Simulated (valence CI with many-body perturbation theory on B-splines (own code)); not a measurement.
## Bh³⁺: electric-dipole lines

Calculated by relativistic CI+MBPT: four valence electrons over a frozen Dirac-Fock core [Rn] 5f14, a basis of 7 s, 7 p, 8 d, 6 f, 4 g, 1 h functions for each j, with the one-electron correlation potential Σ1, the two-electron term Σ2, the three-electron term Σ3, Breit, model QED; selected CI, second order for the rest (own B-spline code, finite nucleus).

No measured levels were compared; by estimate terms of the open shell hold to 2 to 4 % of their energy, and close levels can change places; different configurations can be misplaced against each other by 1,000 to 8,000 cm⁻¹. Among the levels kept, up to 340 cm⁻¹ of a level comes from second order outside the variational space, and about a tenth of that is noise between levels of different J, which matters for small intervals.

Lines 201 to 250 of 561 in falling wavelength, among levels below 142537 cm⁻¹, chosen from the strongest by gf and those to the six lowest levels. Wavelengths and rates use the calculated energies, so an error of 2000 cm⁻¹ moves a line at 1193 Å by 2.4 % and its rate by three times that or more. Electric multipoles are in the length gauge, E1 and E2 with the static RPA response of the core. Weak lines are less certain than strong ones. Lines between different terms over intervals too small for the method are left out, as are lines whose strength nearly cancels. Where a level lies close to another of its J and parity, the split of strength between their lines is uncertain. The highest levels of a list are the least certain.

Levels are named by their leading jj configuration (3d3/2^4 stands for four electrons in 3d with j = 3/2), which in mixed levels can hold well under half, so a name can repeat and another be missing. Letters in brackets count levels of one name in rising energy.

| λ vac (Å) | Upper | Lower | A (s⁻¹) | log gf | Branch % |
| --- | --- | --- | --- | --- | --- |
| 1193 | (6d3/2^2 6d5/2 7p1/2) J=1 [b] | (6d3/2^3 7s) J=1 | 1.19e+08 | -1.12 | 8.1 |
| 1193 | (6d3/2 6d5/2^2 7p1/2) J=3 [a] | (6d3/2^3 6d5/2) J=2 | 1.55e+07 | -1.64 | 1.6 |
| 1193 | (6d3/2^2 6d5/2 7p3/2) J=4 [b] | (6d3/2^2 6d5/2^2) J=5 | 3.09e+08 | -0.23 | 13.5 |
| 1191 | (6d3/2^2 6d5/2 7p3/2) J=3 [c] | (6d3/2 6d5/2^2 7s) J=3 [a] | 1.58e+08 | -0.63 | 7.4 |
| 1188 | (6d3/2^2 6d5/2 7p3/2) J=5 [b] | (6d3/2 6d5/2^2 7s) J=4 [a] | 8.27e+07 | -0.72 | 3.7 |
| 1188 | (6d3/2 6d5/2^2 7p1/2) J=5 [b] | (6d3/2^2 6d5/2 7s) J=5 | 1.39e+08 | -0.49 | 11.4 |
| 1186 | (6d3/2 6d5/2^2 7p1/2) J=3 [d] | (6d3/2^2 6d5/2^2) J=2 [b] | 1.32e+08 | -0.71 | 9.8 |
| 1186 | (6d5/2^3 7p1/2) J=4 | (6d3/2 6d5/2^3) J=4 [a] | 9.42e+07 | -0.75 | 4.6 |
| 1186 | (6d5/2^3 7p1/2) J=1 | (6d3/2 6d5/2^2 7s) J=1 [a] | 5.61e+08 | -0.45 | 30.1 |
| 1185 | (6d3/2 7s^2 7p1/2) J=1 | (6d3/2^2 7s^2) J=2 | 2.69e+08 | -0.77 | 25.6 |
| 1184 | (6d3/2^2 6d5/2 7p3/2) J=4 [d] | (6d3/2 6d5/2^2 7s) J=5 [a] | 1.03e+08 | -0.71 | 2.4 |
| 1184 | (6d3/2^2 6d5/2 7p3/2) J=2 [d] | (6d3/2 6d5/2^2 7s) J=1 [a] | 2.14e+08 | -0.65 | 5.9 |
| 1183 | (6d3/2 6d5/2^2 7p3/2) J=5 [b] | (6d3/2 6d5/2^3) J=6 | 1.62e+08 | -0.43 | 4.1 |
| 1181 | (6d3/2 6d5/2 7s 7p1/2) J=3 [c] | (6d3/2^2 6d5/2 7s) J=2 [a] | 1.66e+08 | -0.61 | 11.0 |
| 1180 | (6d3/2 6d5/2^2 7p1/2) J=1 [b] | (6d3/2^2 6d5/2^2) J=0 [a] | 4.36e+08 | -0.56 | 20.5 |
| 1180 | (6d3/2 6d5/2^2 7p3/2) J=6 | (6d3/2 6d5/2^3) J=5 | 1.74e+08 | -0.33 | 7.1 |
| 1180 | (6d3/2 6d5/2 7s 7p3/2) J=5 | (6d3/2 6d5/2^2 7s) J=6 | 1.03e+08 | -0.63 | 7.3 |
| 1179 | (6d3/2 6d5/2^2 7p3/2) J=2 [e] | (6d3/2^2 6d5/2^2) J=2 [d] | 2.02e+08 | -0.68 | 5.8 |
| 1178 | (6d3/2^2 6d5/2 7p3/2) J=2 [d] | (6d3/2 6d5/2^2 7s) J=3 [a] | 1.88e+08 | -0.71 | 5.2 |
| 1177 | (6d3/2 6d5/2 7s 7p1/2) J=3 [b] | (6d3/2^3 6d5/2) J=4 | 2.36e+08 | -0.46 | 21.8 |
| 1176 | (6d3/2 6d5/2^2 7p3/2) J=4 [b] | (6d3/2 6d5/2^2 7s) J=4 [c] | 2.63e+08 | -0.31 | 8.7 |
| 1173 | (6d3/2 6d5/2^2 7p3/2) J=2 [c] | (6d3/2^2 6d5/2^2) J=2 [c] | 4.10e+08 | -0.37 | 14.5 |
| 1171 | (6d3/2 6d5/2 7s 7p1/2) J=2 [a] | (6d3/2^3 7s) J=2 | 6.18e+07 | -1.20 | 6.9 |
| 1170 | (6d3/2^2 6d5/2 7p3/2) J=5 [a] | (6d3/2^2 6d5/2^2) J=6 | 1.81e+08 | -0.39 | 10.8 |
| 1168 | (6d3/2 6d5/2^2 7p1/2) J=2 [e] | (6d3/2^2 6d5/2^2) J=3 [c] | 2.08e+08 | -0.67 | 11.8 |
| 1168 | (6d3/2 6d5/2^2 7p1/2) J=4 [c] | (6d3/2^2 6d5/2 7s) J=3 [a] | 9.75e+07 | -0.75 | 10.1 |
| 1167 | (6d3/2 6d5/2^2 7p3/2) J=3 [d] | (6d3/2^2 6d5/2^2) J=2 [c] | 3.07e+08 | -0.36 | 10.0 |
| 1165 | (6d3/2 6d5/2 7s 7p1/2) J=4 [b] | (6d3/2^2 6d5/2 7s) J=4 [a] | 1.10e+08 | -0.70 | 8.3 |
| 1162 | (6d5/2^2 7s 7p1/2) J=2 [b] | (6d3/2 6d5/2^2 7s) J=3 [c] | 2.90e+08 | -0.53 | 19.5 |
| 1161 | (6d3/2 6d5/2^2 7p3/2) J=3 [f] | (6d3/2 6d5/2^2 7s) J=3 [d] | 1.65e+08 | -0.63 | 3.4 |
| 1160 | (6d3/2 6d5/2^2 7p3/2) J=5 [a] | (6d3/2 6d5/2^2 7s) J=6 | 1.52e+08 | -0.47 | 6.2 |
| 1159 | (6d3/2^2 6d5/2 7p3/2) J=3 [d] | (6d3/2 6d5/2^2 7s) J=4 [a] | 3.57e+08 | -0.30 | 12.8 |
| 1158 | (6d5/2^2 7s 7p1/2) J=4 | (6d3/2 6d5/2^2 7s) J=3 [c] | 1.02e+08 | -0.73 | 7.6 |
| 1158 | (6d5/2^2 7s 7p1/2) J=3 [b] | (6d3/2 6d5/2^3) J=2 [a] | 1.99e+08 | -0.55 | 7.3 |
| 1158 | (6d3/2 6d5/2^2 7p1/2) J=2 [b] | (6d3/2^3 6d5/2) J=3 | 1.23e+08 | -0.91 | 9.0 |
| 1157 | (6d3/2 6d5/2 7s 7p1/2) J=2 [b] | (6d3/2^3 6d5/2) J=2 | 8.20e+07 | -1.09 | 9.4 |
| 1156 | (6d3/2^2 6d5/2 7p1/2) J=3 [c] | (6d3/2^3 6d5/2) J=2 | 1.46e+07 | -1.69 | 1.0 |
| 1154 | (6d3/2 6d5/2^2 7p1/2) J=2 [e] | (6d3/2 6d5/2^2 7s) J=2 [a] | 1.73e+08 | -0.76 | 9.8 |
| 1151 | (6d3/2 6d5/2^2 7p3/2) J=5 [b] | (6d3/2 6d5/2^2 7s) J=4 [c] | 1.31e+08 | -0.54 | 3.3 |
| 1151 | (6d3/2 6d5/2^2 7p3/2) J=5 [b] | (6d3/2 6d5/2^3) J=5 | 2.45e+08 | -0.27 | 6.2 |
| 1149 | (6d3/2 6d5/2^2 7p3/2) J=4 [c] | (6d3/2 6d5/2^2 7s) J=3 [d] | 2.45e+08 | -0.36 | 11.7 |
| 1149 | (6d3/2 6d5/2^2 7p3/2) J=2 [a] | (6d3/2 6d5/2^2 7s) J=3 [c] | 3.45e+08 | -0.47 | 12.8 |
| 1149 | (6d3/2 6d5/2^2 7p1/2) J=4 [c] | (6d3/2^3 6d5/2) J=4 | 9.81e+07 | -0.76 | 10.2 |
| 1148 | (6d3/2 6d5/2^2 7p1/2) J=5 [b] | (6d3/2^2 6d5/2 7s) J=4 [a] | 1.15e+08 | -0.60 | 9.4 |
| 1147 | (6d3/2 6d5/2^2 7p3/2) J=1 [c] | (6d3/2^2 6d5/2^2) J=2 [d] | 3.16e+08 | -0.73 | 7.6 |
| 1147 | (6d3/2^2 7s 7p1/2) J=1 [b] | (6d3/2^3 7s) J=2 | 5.36e+08 | -0.50 | 51.7 |
| 1146 | (6d3/2^2 6d5/2 7p3/2) J=6 | (6d3/2^2 6d5/2^2) J=6 | 3.86e+08 | 0.00 | 14.8 |
| 1145 | (6d3/2 6d5/2^2 7p3/2) J=3 [a] | (6d3/2 6d5/2^2 7s) J=3 [b] | 1.30e+08 | -0.75 | 5.1 |
| 1144 | (6d3/2^2 6d5/2 7p3/2) J=3 [e] | (6d3/2 6d5/2^2 7s) J=3 [a] | 1.67e+08 | -0.64 | 4.6 |
| 1144 | (6d3/2^2 6d5/2 7p3/2) J=5 [d] | (6d3/2 6d5/2^2 7s) J=5 [a] | 1.83e+08 | -0.40 | 6.9 |

Q: How does gf follow from A for the line at 1173 Å?

A: gf = 1.4992 × (2J+1)_upper × A / σ², with σ = 85285 cm⁻¹ and 2J+1 = 5: gf = 0.422.

Time and hardware: the calculation behind this took 5.8 min of wall time on one thread of Intel Xeon Platinum 8488C (Sapphire Rapids). The host was shared with other jobs.
